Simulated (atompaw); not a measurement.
## Scattering properties, PAW (atompaw) potential for Bi (Z = 83)

Bi, PAW, made with atompaw 4.2.0.5 (PBE, scalar-relativistic). Core [Xe] 4f14 5d10, reference 6s1.5 6p3.5. Waves: 6s (bound): rc 2.05 bohr; 6s channel at -0.35 Ry: rc 1.95 bohr; 6p (bound): rc 2.05 bohr; 6p channel at 0.2 Ry: rc 2.05 bohr; 6d channel at 0.2 Ry: rc 1.80 bohr; 6d channel at 2.85 Ry: rc 2.05 bohr. Local part: troulliermartins scheme with l = 3 at 0 Ry, radius 1.80 bohr. Core correction: smooth core density matched at 1.65 bohr. Augmentation charge: besselshape compensation charge, radius 1.50 bohr; PAW radius 2.05 bohr; waves and projectors: custom polynom2 7 10 vanderbiltortho.

The phase is arctan(r·u′/u) with u = r·R(r), unwrapped; energies in Ry, scanned from -3 to 5 Ry. A pole is an energy at which the radial function vanishes at the test radius. The pseudo phase is shifted by a multiple of π to meet the all-electron one at the reference energy, and phase errors are pseudo minus all-electron; the curves can meet again beyond the range given. Levels narrower than the energy grid can be missing from the lists of poles.

Task: For each channel, where are the poles, and over which energies does the pseudopotential scatter like the atom?

Result:

| channel | radius (bohr) | reference energy (Ry) | poles, all-electron | poles, pseudo | unbroken range about the reference energy with phases within 0.05 rad | phase error 1 Ry above the reference energy (rad) |
| --- | --- | --- | --- | --- | --- | --- |
| s | 2.06 | -1.10 | 2.46 | 2.49 | the whole range | +0.000 |
| p | 2.06 | -0.36 | none | none | the whole range | +0.000 |
| d | 2.06 | 0.20 | -1.55 | -1.68 | above -1.6 | -0.001 |

Note: ghost states, extra bound levels that the all-electron valence spectrum of the same l lacks: p at -109.0 eV, s at -59.6 eV, d at -31.0 eV. A true bound ghost makes a file unfit for plane-wave use.

Phases in the p channel:

| E (Ry) | all-electron | pseudo |
| --- | --- | --- |
| -3.00 | 1.247 | 1.246 |
| -2.52 | 1.208 | 1.208 |
| -2.04 | 1.155 | 1.155 |
| -1.56 | 1.081 | 1.081 |
| -1.08 | 0.967 | 0.967 |
| -0.60 | 0.776 | 0.776 |
| -0.12 | 0.430 | 0.430 |
| 0.36 | -0.133 | -0.133 |
| 0.84 | -0.686 | -0.686 |
| 1.32 | -1.020 | -1.021 |
| 1.80 | -1.206 | -1.206 |
| 2.28 | -1.318 | -1.319 |
| 2.76 | -1.393 | -1.393 |
| 3.24 | -1.446 | -1.446 |
| 3.72 | -1.486 | -1.487 |
| 4.20 | -1.518 | -1.519 |
| 4.68 | -1.545 | -1.547 |

Timing: the atompaw run behind this took 9.6 s (wall time) on one thread (processor not recorded).
